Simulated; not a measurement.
`C[N](C)[Sc]([F])[O][SiH3]` + `[F][Sn][F]` → `[F][Sc]([F])[O][SiH3]` + `C[N](C)[Sn][F]`  (redistribution)

Program: an electronic-structure code. Geometries: PBE0-D4/def2-TZVP. ΔE: electronic, gas phase. CCSD(T)/CBS adds triple-zeta CCSD(T) − MP2 to the extrapolated MP2 energy (def2 sets, frozen cores). def2 core potentials past Kr. For Sc, Sn outer-core shells are correlated without core-valence functions, which leaves a few kJ/mol of doubt a bond. Scalar relativity is left out up to krypton. One conformer a species, not always the lowest.

| level | ΔE (kJ/mol) |
| --- | --- |
| HF/def2-QZVPP | -59.3 |
| MP2/def2-QZVPP | -66.4 |

Q: What does CCSD(T)/CBS give? (Best estimate.)

A: Computed: -60.0 kJ/mol. The listed levels differ from it by 0.7, -6.4 kJ/mol.

Largest T1 diagnostic among the species: 0.017.

Leaving LDA and LC-ωPBE aside and taking each functional with its dispersion term where it has one, the values, not all of them listed here, spread over 13.3 kJ/mol, from PBE-QIDH to B97M-V. LDA lies −9.0 kJ/mol from PBE without D4. In def2-TZVPP, CCSD(T) changes the Hartree–Fock value by −6.3 kJ/mol (the triples alone add −1.2 kJ/mol) and MP2 changes it by −10.1 kJ/mol.

CCSD(T)/CBS has its own doubt, a few kJ/mol and more with outer-core shells, so smaller differences from it don't rank the levels.

Wall-clock times of runs on species here: PBE0-D4/def2-TZVP vibrational analysis (4 runs), 8 s to 3.4 min each. They ran on 2 to 4 threads of various AMD EPYC and Arm Neoverse processors, plus one NVIDIA H100 GPU for one of the runs. Shared hosts and GPUs; development build.
